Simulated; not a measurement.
Neutral tennessine, 117 electrons, occupied as [Rn] 5f14 6d10 7s2 7p5 (a chosen configuration; the ground configuration is not known).

All-electron calculation, Dirac Kohn-Sham, PBE, spin-unpolarised, spherical densities, finite nucleus; open shells are shared between the two j in proportion to 2j + 1; Fermi nuclear charge, rms radius 6.13 fm (estimated from 0.836 A^(1/3) + 0.57 fm). Program: a radial shooting solver on a logarithmic mesh with Libxc functionals.

Energy parts (Ry):
total: -107053.2814
kinetic: 161592.6421
electron-nucleus: -304538.3588
Hartree: 37434.5724
exchange-correlation: -1542.1372

Orbitals (lengths in bohr, moments of r in powers of bohr):
orbital	occ.	eigenvalue (Ry)	<r^2>
1s1/2	2	-15890.45	0.0001198
2s1/2	2	-3303.059	0.001683
2p1/2	2	-3236.326	0.001050
2p3/2	4	-2205.406	0.002197
3s1/2	2	-895.0123	0.01127
3p1/2	2	-858.7379	0.009707
3p3/2	4	-607.4993	0.01569
3d3/2	4	-547.1584	0.01142
3d5/2	6	-506.8999	0.01291
4s1/2	2	-262.1083	0.05069
4p1/2	2	-243.4858	0.04864
4p3/2	4	-170.8303	0.07235
4d3/2	4	-141.1632	0.06809
4d5/2	6	-130.0616	0.07464
4f5/2	6	-91.27754	0.06289
4f7/2	8	-87.96395	0.06572
5s1/2	2	-71.63295	0.1930
5p1/2	2	-62.97842	0.1977
5p3/2	4	-41.49733	0.2887
5d3/2	4	-28.71148	0.3190
5d5/2	6	-25.77870	0.3492
6s1/2	2	-14.91691	0.7576
6p1/2	2	-11.56009	0.8402
5f5/2	6	-10.47117	0.4436
5f7/2	8	-9.79903	0.4644
6p3/2	4	-6.53877	1.305
6d3/2	4	-2.50384	1.942
6d5/2	6	-2.04505	2.213
7s1/2	2	-1.75928	3.980
7p1/2	1.66667	-0.91910	5.519
7p3/2	3.33333	-0.35127	11.41

The highest occupied level is 7p3/2 at -4.779 eV. Summed over all electrons, <r^2> = 98.67 bohr^2, which gives a Langevin (diamagnetic) susceptibility term of -78.2 x 10^-6 cm^3/mol. The electron density at the nucleus is 5.551e+07 e/bohr^3.

Timing: the run behind this took 0.18 s of wall time on one thread (processor not recorded).
